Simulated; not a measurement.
A set of 12 reactions (redistribution), with CCSD(T)/CBS values in kJ/mol:

```csv
reaction,ΔE
`S[SiH](S)Cl` + `F[CH2][GeH2][Cl]` → `FC[SiH](S)Cl` + `[SH][GeH2][Cl]`,2.1
`O[BH][GeH2][CH2]O` + `NC(=O)[SiH3]` → `O=C([SiH3])BO` + `[NH2][GeH2][CH2]O`,12.6
`O[SiH](O)O[SiH](O)F` + `[CH3][Mo](=[O])(=[O])[Cl]` → `C[Si@H](O)O[Si@@H](O)F` + `[O]=[Mo](=[O])([OH])[Cl]`,14.4
`C#C[SiH](OC)OC` + `[OH][Hf]([F])([F])[Br]` → `CO[SiH](Br)OC` + `C#[C][Hf]([OH])([F])[F]`,66.2
`BCC[SiH2]C` + `C#CBN` → `C#CB[SiH2]C` + `BCCN`,220.8
`C[SiH2][SiH2]O` + `C=COB(O)O` → `C[SiH2]OB(O)O` + `C=C[SiH2]O`,-180.7
`N[SiH2]O[Si](N)(Cl)Cl` + `N[SiH2][SiH3]` → `N[SiH2][Si](N)(Cl)Cl` + `N[SiH2]O[SiH3]`,30.8
`C[Si](N)(F)Cl` + `C[CH2][Mg][Br]` → `C[Si](F)(Cl)Br` + `C[CH2][Mg][NH2]`,132.0
`B[SiH](C)CC` + `C[SiH2]CF` → `B[SiH](F)CC` + `CC[SiH2]C`,-200.5
`[F][GeH]([SH])[Cl]` + `[CH3][GeH]([NH2])[Cl]` → `[NH2][GeH]([F])[Cl]` + `[CH3][GeH]([SH])[Cl]`,-7.7
`O[SiH2]OC(O)F` + `C[C](=S)[GeH3]` → `CC(=S)[SiH2]O` + `OC(F)[O][GeH3]`,59.0
`CN(C)[Si]F` + `CCN[SiH3]` → `CC[Si]F` + `CN(C)N[SiH3]`,232.3
```

Isolated molecules relaxed with PBE0-D4/def2-TZVP; ΔE leaves out vibrations. CCSD(T)/CBS adds triple-zeta CCSD(T) − MP2 to the extrapolated MP2 energy (def2 sets, frozen cores). This one scheme is used for every species. Functionals use def2-TZVPP. B3LYP here is the variant with VWN-RPA as its local correlation; programs differ in this. def2 core potentials past Kr. For Br, Ge, Hf, Mg, Mo outer-core shells are correlated without core-valence functions, which leaves a few kJ/mol of doubt a bond. Scalar relativity is left out up to krypton. One conformer a species, not always the lowest.

**Question.** Give the mean, mean absolute and largest difference (level minus CCSD(T)/CBS, kJ/mol) for: r2SCAN-D4, PBE0-D4, B3LYP-D4, ωB97X-V, ωB97M-V, B2PLYP, PBE, MP2/def2-TZVPP, CCSD/def2-TZVPP, CCSD(T)/def2-TZVPP, HF/def2-QZVPP, HF/CBS(def2), MP2/CBS(def2), CCSD/CBS(def2). (An estimate is asked.)

**Answer.** Computed: 
| level | mean | mean absolute | largest |
| --- | --- | --- | --- |
| r2SCAN-D4 | 2.1 | 7.0 | 17.2 |
| PBE0-D4 | 2.3 | 8.6 | 26.1 |
| B3LYP-D4 | 0.8 | 5.6 | 11.4 |
| ωB97X-V | 0.4 | 6.3 | -13.2 |
| ωB97M-V | 0.4 | 3.9 | -8.5 |
| B2PLYP | 0.8 | 3.8 | -8.0 |
| PBE | 1.4 | 12.4 | 39.3 |
| MP2/def2-TZVPP | -0.1 | 3.9 | 10.4 |
| CCSD/def2-TZVPP | 0.9 | 1.8 | 7.2 |
| CCSD(T)/def2-TZVPP | 0.3 | 1.7 | 3.1 |
| HF/def2-QZVPP | 2.8 | 9.3 | 34.4 |
| HF/CBS(def2) | 2.8 | 9.3 | 34.4 |
| MP2/CBS(def2) | -0.5 | 4.9 | -11.6 |
| CCSD/CBS(def2) | 0.6 | 1.6 | 5.2 |

The largest T1 diagnostic in the set is 0.025, for `[CH3][Mo](=[O])(=[O])[Cl]` (customary mark 0.02).

CCSD(T)/CBS is a level of theory with its own doubt, and the functionals carry their triple-zeta basis error, so these figures describe this set and don't rank the functionals.

Wall times of runs on species here (6 to 16 atoms): PBE0-D4/def2-TZVPP single point (48 runs), 1.4 to 14 s each on 2 to 4 threads, plus one NVIDIA H100 GPU for 7 of the runs; B3LYP-D4/def2-TZVPP single point (48 runs), 2 to 15 s each on 2 to 4 threads, plus one NVIDIA H100 GPU for 7 of the runs; B97M-V/def2-TZVPP single point (29 runs), 3.5 to 23 s each on 2 to 4 threads; MP2/def2-QZVPP single point (47 runs), 3.7 to 50 s each on 2 to 4 threads, plus one NVIDIA H100 GPU for 9 of the runs; PBE0-D4/def2-TZVP relaxation (48 runs), 9 s to 3.9 min each on 2 to 4 threads, plus one NVIDIA H100 GPU for 8 of the runs; PBE0-D4/def2-TZVP vibrational analysis (27 runs), 33 s to 5 min each on 2 to 4 threads, plus one NVIDIA H100 GPU for one of the runs. They ran on various AMD EPYC, Arm Neoverse and Intel Xeon processors (where recorded). Some hosts and some GPUs were shared, and the program was a development build.
